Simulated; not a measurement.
Th2+, 88 electrons, occupied as [Rn] 5f1 6d1. Calculated with a radial shooting solver on a logarithmic mesh with Libxc functionals: scalar-relativistic Kohn-Sham, LDA (Slater exchange, VWN5 correlation), spin-polarised, spherical densities, finite nucleus; open shells are filled with parallel spins first (spin-orbit coupling, left out, can overturn this in heavy ions); Fermi nuclear charge, rms radius 5.7848 fm.

Normalised radial functions P(r) = r R(r), r in bohr:

r,6p up,5f up,6d down
0.0005586,0.0008,0.0000,0.0000
0.0006503,0.0010,0.0000,0.0000
0.0007631,0.0012,0.0000,0.0000
0.0008884,0.0016,0.0000,0.0000
0.001034,0.0020,0.0000,0.0000
0.001214,0.0026,0.0000,0.0000
0.001413,0.0033,0.0000,0.0000
0.001645,0.0043,0.0000,0.0000
0.00193,0.0055,0.0000,0.0000
0.002247,0.0070,0.0000,0.0001
0.002616,0.0089,0.0000,0.0001
0.003046,0.0113,0.0000,0.0001
0.003574,0.0145,0.0000,0.0002
0.004161,0.0183,0.0000,0.0003
0.004844,0.0231,0.0000,0.0004
0.005684,0.0293,0.0000,0.0007
0.006617,0.0366,0.0000,0.0010
0.007703,0.0453,0.0000,0.0015
0.00904,0.0564,0.0001,0.0022
0.01052,0.0686,0.0001,0.0032
0.01225,0.0826,0.0002,0.0047
0.01438,0.0988,0.0003,0.0070
0.01674,0.1149,0.0006,0.0100
0.01949,0.1308,0.0010,0.0143
0.02287,0.1453,0.0017,0.0204
0.02662,0.1545,0.0028,0.0283
0.03099,0.1565,0.0046,0.0386
0.03637,0.1469,0.0078,0.0523
0.04234,0.1235,0.0125,0.0679
0.04929,0.0840,0.0198,0.0858
0.05784,0.0249,0.0315,0.1054
0.06733,-0.0438,0.0478,0.1224
0.07839,-0.1160,0.0708,0.1343
0.09126,-0.1783,0.1018,0.1365
0.1071,-0.2145,0.1440,0.1231
0.1247,-0.2040,0.1927,0.0915
0.1451,-0.1403,0.2473,0.0406
0.1703,-0.0210,0.3050,-0.0295
0.1983,0.1178,0.3510,-0.1009
0.2308,0.2414,0.3771,-0.1612
0.2709,0.3049,0.3700,-0.1928
0.3153,0.2665,0.3202,-0.1772
0.3671,0.1268,0.2239,-0.1121
0.4308,-0.0934,0.0749,0.0005
0.5015,-0.3042,-0.1009,0.1259
0.5839,-0.4392,-0.2921,0.2369
0.6852,-0.4351,-0.4860,0.3025
0.7977,-0.2751,-0.6405,0.2921
0.9286,0.0025,-0.7494,0.2048
1.09,0.3431,-0.8061,0.0440
1.269,0.6274,-0.8060,-0.1460
1.477,0.8093,-0.7615,-0.3384
1.733,0.8608,-0.6795,-0.5093
2.018,0.7888,-0.5815,-0.6178
2.349,0.6385,-0.4755,-0.6622
2.734,0.4584,-0.3705,-0.6428
3.209,0.2828,-0.2687,-0.5652
3.736,0.1556,-0.1853,-0.4561
4.349,0.0736,-0.1182,-0.3347
5.103,0.0278,-0.0665,-0.2155
5.941,0.0090,-0.0343,-0.1251
6.917,0.0023,-0.0155,-0.0630
8.117,0.0004,-0.0056,-0.0256
9.449,0.0001,-0.0018,-0.0090

6p up: eigenvalue -34.522 eV, 4 radial nodes at r = 0.0613, 0.174, 0.404, 0.927 bohr, <r> = 1.90 bohr, 90 % of the charge inside 2.73 bohr. 5f up: eigenvalue -14.263 eV, 1 radial node at r = 0.461 bohr, <r> = 1.65 bohr, 90 % of the charge inside 2.72 bohr. 6d down (empty): eigenvalue -13.484 eV, 3 radial nodes at r = 0.160, 0.431, 1.13 bohr, <r> = 2.87 bohr, 90 % of the charge inside 4.28 bohr.

Run time: the run behind this took 0.35 s on one thread (processor not recorded).
